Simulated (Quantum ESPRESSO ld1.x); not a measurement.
The numbers below are computed, except where a source is named.
Pu+, 93 electrons, occupied as [Rn] 5f6 7s1 (the NIST ground configuration). Code: ld1.x of Quantum ESPRESSO 7.5. Model: Dirac Kohn-Sham, PBE, spin-unpolarised, spherical densities, point nucleus; open shells are shared between the two j in proportion to 2j + 1; speed of light set to 13703.6 atomic units (100 times the physical value, a model run).

Unscreened Slater integrals over Kohn-Sham orbitals (cm^-1). Large and small components are both included.

integral          value
F0(7s1/2,7s1/2)   45199
F0(7s1/2,5f7/2)   57750
G3(7s1/2,5f7/2)  2520.0
F0(7s1/2,5f5/2)   57750
G3(7s1/2,5f5/2)  2520.0
F0(7s1/2,6p3/2)   55797
G1(7s1/2,6p3/2)  3912.9
F0(7s1/2,6p1/2)   55798
G1(7s1/2,6p1/2)  3912.8
F0(5f7/2,5f7/2)  160610
F2(5f7/2,5f7/2)   79150
F4(5f7/2,5f7/2)   51414
F6(5f7/2,5f7/2)   37648
F0(5f7/2,5f5/2)  160620
F2(5f7/2,5f5/2)   79150
F4(5f7/2,5f5/2)   51414
G2(5f7/2,5f5/2)   79150
G4(5f7/2,5f5/2)   51414
G6(5f7/2,5f5/2)   37648
F0(5f7/2,6p3/2)  121180
F2(5f7/2,6p3/2)   51052
G2(5f7/2,6p3/2)   31458
G4(5f7/2,6p3/2)   23426
F0(5f7/2,6p1/2)  121180
G4(5f7/2,6p1/2)   23426
F0(5f5/2,5f5/2)  160620
F2(5f5/2,5f5/2)   79151
F4(5f5/2,5f5/2)   51414
F0(5f5/2,6p3/2)  121180
F2(5f5/2,6p3/2)   51052
G2(5f5/2,6p3/2)   31457
G4(5f5/2,6p3/2)   23426
F0(5f5/2,6p1/2)  121180
G2(5f5/2,6p1/2)   31458
F0(6p3/2,6p3/2)  105520
F2(6p3/2,6p3/2)   57740
F0(6p3/2,6p1/2)  105520
G2(6p3/2,6p1/2)   57740
F0(6p1/2,6p1/2)  105520

Time and hardware: the calculation behind this took 1.2 s of wall time on one thread (processor not recorded).
